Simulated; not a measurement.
Xe3+, configuration [Kr] 4d10 5s2 5p2.5 4f0.5 (fractional occupations, a model configuration). Calculated with a radial shooting solver on a logarithmic mesh with Libxc functionals: scalar-relativistic Kohn-Sham, HCTH/407, spin-polarised, spherical densities, point nucleus; open shells are filled with parallel spins first (spin-orbit coupling, left out, can overturn this in heavy ions).

Unscreened Slater integrals over Kohn-Sham orbitals (eV). They are taken over the spin-up orbitals.

\begin{tabular}{lr}
integral & value \\ \hline
F0(4f,4f) & 13.230 \\
F2(4f,4f) & 5.7453 \\
F4(4f,4f) & 3.5079 \\
F6(4f,4f) & 2.4979 \\
F0(4f,5p) & 12.505 \\
F2(4f,5p) & 5.6942 \\
G2(4f,5p) & 4.5375 \\
G4(4f,5p) & 3.1989 \\
F0(4f,5s) & 13.455 \\
G3(4f,5s) & 4.1163 \\
F0(4f,4d) & 17.555 \\
F2(4f,4d) & 6.7901 \\
F4(4f,4d) & 4.0146 \\
G1(4f,4d) & 7.5257 \\
G3(4f,4d) & 4.5047 \\
G5(4f,4d) & 3.1260 \\
F0(5p,5p) & 12.321 \\
F2(5p,5p) & 6.7517 \\
F0(5p,5s) & 13.065 \\
G1(5p,5s) & 8.8379 \\
F0(5p,4d) & 15.240 \\
F2(5p,4d) & 4.4541 \\
G1(5p,4d) & 1.3803 \\
G3(5p,4d) & 1.3067 \\
F0(5s,5s) & 14.023 \\
F0(5s,4d) & 17.029 \\
G2(5s,4d) & 2.0809 \\
F0(4d,4d) & 28.134 \\
F2(4d,4d) & 14.273 \\
F4(4d,4d) & 9.4924 \\
\end{tabular}

Derived for the open shells (J is the average intra-shell exchange parameter used in DFT+U). 5p: J = F2/5 = 1.350 eV. 4f: F4/F2 = 0.611, F6/F2 = 0.435, J = (286 F2 + 195 F4 + 250 F6)/6435 = 0.4587 eV.

Cost: the run behind this took 0.22 s on one thread (processor not recorded).
